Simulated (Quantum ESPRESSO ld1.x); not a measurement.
Np58+, configuration [Ar] 3d10 4s2 4p5. Method: Dirac Kohn-Sham, LDA (Slater exchange, Perdew-Zunger correlation), spin-unpolarised, spherical densities, point nucleus; open shells fill j = l - 1/2 first; computed with ld1.x of Quantum ESPRESSO 7.5.

Unscreened Slater integrals over Kohn-Sham orbitals (hartree). Large and small components are both included. Empty in this configuration: 4f5/2, 4f7/2, 5p1/2, 5p3/2, 5s1/2.

integral           value
F0(5p3/2,5p3/2)   1.7489
F2(5p3/2,5p3/2)  0.90997
F0(5p3/2,5p1/2)   1.8038
G2(5p3/2,5p1/2)  0.88591
F0(5p3/2,5s1/2)   1.8009
G1(5p3/2,5s1/2)   1.1655
F0(5p3/2,4f7/2)   2.1313
F2(5p3/2,4f7/2)  0.73123
G2(5p3/2,4f7/2)  0.18990
G4(5p3/2,4f7/2)  0.19119
F0(5p3/2,4f5/2)   2.1367
F2(5p3/2,4f5/2)  0.72607
G2(5p3/2,4f5/2)  0.18833
G4(5p3/2,4f5/2)  0.18918
F0(5p1/2,5p1/2)   1.8685
F0(5p1/2,5s1/2)   1.8646
G1(5p1/2,5s1/2)   1.2510
F0(5p1/2,4f7/2)   2.2431
G4(5p1/2,4f7/2)  0.22140
F0(5p1/2,4f5/2)   2.2491
G2(5p1/2,4f5/2)  0.22299
F0(5s1/2,5s1/2)   1.8615
F0(5s1/2,4f7/2)   2.2341
G3(5s1/2,4f7/2)  0.22100
F0(5s1/2,4f5/2)   2.2398
G3(5s1/2,4f5/2)  0.21887
F0(4f7/2,4f7/2)   3.3446
F2(4f7/2,4f7/2)   1.8308
F4(4f7/2,4f7/2)   1.2112
F6(4f7/2,4f7/2)  0.89186
F0(4f7/2,4f5/2)   3.3629
F2(4f7/2,4f5/2)   1.8367
F4(4f7/2,4f5/2)   1.2141
G2(4f7/2,4f5/2)   1.8120
G4(4f7/2,4f5/2)   1.1984
G6(4f7/2,4f5/2)  0.88235
F0(4f5/2,4f5/2)   3.3817
F2(4f5/2,4f5/2)   1.8433
F4(4f5/2,4f5/2)   1.2175

Run time: the run behind this took 0.71 s of wall time on one thread (processor not recorded).
